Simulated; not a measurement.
Input for the program:
Input:
```yaml
crystal:
  periodic: [false, false, false]
  atoms:
    - {symbol: O, position_ang: [-0.00000000, -0.00000000, -1.56412833]}
    - {symbol: Te, position_ang: [0.00000000, 0.00000000, 0.24063513]}
basis:
  gaussian:
    orbitals: def2-SVP
hamiltonian:
  xc: pbe0
magnetization: {spin_polarized: true, initial_magnetization: 2}
```

**Question.** Estimate the total energy that PBE0/def2-SVP returns for this input.

**Answer.** -343.0413 Eh

**Question.** What <S^2> does PBE0/def2-SVP give?

**Answer.** 2.008
